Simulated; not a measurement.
Reactions of C2H3ClF2Si (`C=C[Si](F)(F)Cl`).

Calculated with an electronic-structure code (gas phase, PBE0-D4/def2-TZVP geometries, no zero-point term in ΔE). CCSD(T)/CBS is the MP2 limit (def2-TZVPP, def2-QZVPP) plus CCSD(T) − MP2 in def2-TZVPP, frozen cores. This one scheme is used for every species. For Ge outer-core shells are correlated without core-valence functions, which leaves a few kJ/mol of doubt a bond. Scalar relativity is left out up to krypton. Each species was taken in one conformer, which may not be the lowest.

(1) Order these by ΔE at CCSD(T)/CBS, lowest first. (An estimate is asked.)
A. `C=C[Si](F)(F)Cl` + HCl → `F[Si](F)(Cl)Cl` + ethylene
B. `C=C[Si](F)(F)Cl` + `[SiH3]Cl` → `F[Si](F)(Cl)[SiH2]Cl` + ethylene
C. `C=C[Si](F)(F)Cl` + `B[NH][GeH3]` → `B[N]([GeH3])C=C` + `F[SiH](F)Cl`
D. `C=C[Si](F)(F)Cl` + `S[SiH2]Cl` → `F[Si](F)(Cl)S[SiH2]Cl` + ethylene
E. `C=C[Si](F)(F)Cl` + H₂ → `F[SiH](F)Cl` + ethylene

Largest T1 diagnostic: 0.013, for `B[N]([GeH3])C=C`.

Results:

(1) A (-0.82 eV), D (-0.48 eV), E (-0.07 eV), B (+0.27 eV), C (+0.49 eV).

Wall-clock times of runs on species here: PBE0-D4/def2-TZVP vibrational analysis (10 runs), 0.15 s to 2.5 min each. They ran on 2 to 4 threads of AMD EPYC 7R13 or Arm Neoverse V2 (where recorded), plus one NVIDIA H100 GPU for one of the runs. Some shared hosts and GPUs; development build.
